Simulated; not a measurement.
The numbers below are computed, except where a source is named.
Q: Code: a radial shooting solver on a logarithmic mesh with Libxc functionals. Model: scalar-relativistic Kohn-Sham, LDA (Slater exchange, Perdew-Wang correlation), spin-polarised, spherical densities, finite nucleus; open shells are filled with parallel spins first (spin-orbit coupling, left out, can overturn this in heavy ions); Fermi nuclear charge, rms radius of each element as measured or else 0.836 A^(1/3) + 0.57 fm. Response by self-consistent Sternheimer equations with the Hartree and adiabatic LDA kernel, the relativistic mass of each level held fixed and spin-orbit coupling left out. For heavy and open-shell atoms this level of theory can miss by tens of per cent. Estimate the static dipole polarisabilities of Pa ([Rn] 5f2 6d1 7s2) and Es ([Rn] 5f11 7s2) and the C6 coefficients of the three pairs.

A: alpha = 153.7 and 113.6 bohr^3; C6 = 2625 (Pa-Pa), 2046 (Pa-Es), 1597 (Es-Es) hartree bohr^6.

Of two timed runs behind this, the shorter took 4.7 s of wall time and the longer 4.8 s, on one thread (processor not recorded).
